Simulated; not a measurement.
Reactions of CH₇SSbSi, SMILES `SC[SiH2][SbH2]`.

Calculated with an electronic-structure code (gas phase, PBE0-D4/def2-TZVP geometries, no zero-point term in ΔE). CCSD(T)/CBS is the MP2 limit (def2-TZVPP, def2-QZVPP) plus CCSD(T) − MP2 in def2-TZVPP, frozen cores. This one scheme is used for every species, atoms too. Functionals use def2-TZVPP. Open shells (•) are unrestricted, without spin–orbit coupling. Spin–orbit coupling would lower the free atoms: a little for C, S, Si. def2 core potentials past Kr. For Sb, Te outer-core shells are correlated without core-valence functions, so the limit isn't a true one: a few kJ/mol of doubt a bond, and 10 to 20 or more in all where bonds break to atoms. One conformer a species, not always the lowest.

```
                                                        reaction  ωB97M-V (eV)  PBE0-D4 (eV)
            `SC[SiH2][SbH2]` + H₂Te → `[SbH2][TeH]` + `[SiH3]CS`         -0.42         -0.40
                      `SC[SiH2][SbH2]` → `[CH3][Sb]([SiH3])[SH]`         -0.81         -0.83
               `SC[SiH2][SbH2]` + HCl → `Cl[SiH2][SbH2]` + CH₃SH         -0.97         -0.95
                   `SC[SiH2][SbH2]` → C• + 7 H• + S• + Sb• + Si•         33.73         33.52
                  `SC[SiH2][SbH2]` + H₂O → `O[SiH2]CS` + stibine         -0.68         -0.51
                    `SC[SiH2][SbH2]` → `S[CH2][SbH2]` + `[SiH2]`          3.04          3.30
`SC[SiH2][SbH2]` + `C[SiH2]Cl` → `C[SiH](Cl)[SbH2]` + `[SiH3]CS`          0.03          0.04
                 `SC[SiH2][SbH2]` + H₂O → `OC[SiH2][SbH2]` + H₂S          0.54          0.56
 `SC[SiH2][SbH2]` + `CC(=N)O` → `C/C(O)=[N]\[SbH2]` + `[SiH3]CS`          0.61          0.71
                `SC[SiH2][SbH2]` + HCl → `ClC[SiH2][SbH2]` + H₂S          0.18          0.21
```

**Question.** Give the CCSD(T)/CBS values in the same order. (Best estimate.)

**Answer.** The program gave: -0.44, -0.91, -0.94, 33.75, -0.55, 3.08, 0.04, 0.62, 0.61, 0.20 eV.

Largest T1 diagnostic: 0.015, for `C/C(O)=[N]\[SbH2]`.

Wall times of runs on species here (2 to 11 atoms): PBE0-D4/def2-TZVPP single point (20 runs), 0.2 to 4.4 s each; CCSD(T)/def2-QZVPP single point (7 runs), 0.95 to 14 s each; wB97M-V/def2-TZVPP single point (20 runs), 0.55 to 15 s each; MP2/def2-QZVPP single point (13 runs), 6 to 28 s each; CCSD(T)/def2-TZVPP single point (20 runs), 0.25 s to 4.2 min each; PBE0-D4/def2-TZVP vibrational analysis (16 runs), 0.8 s to 7.9 min each. They ran on 2 to 4 threads of various AMD EPYC, Arm Neoverse and Intel Xeon processors (where recorded). Some hosts were shared, and the program was a development build.
